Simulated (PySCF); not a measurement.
oxygen atom (O), triplet.

Input for PySCF:
```python
from pyscf import gto, scf, dft

mol = gto.M(
    atom='''
O     0.00000000    0.00000000    0.00000000
''',
    basis='sto-3g',
    spin=2,
    verbose=4,
)

mf = dft.UKS(mol)
mf.xc = 'm062x'
mf.kernel()
```

Task: What does this run give for the total energy, dipole moment?

Result: 
```json
{
 "total_energy": "-74.0413 Eh",
 "dipole_moment": "0.00 D"
}
```

These values belong to the state on which the SCF converged, which isn't shown to be the lowest.
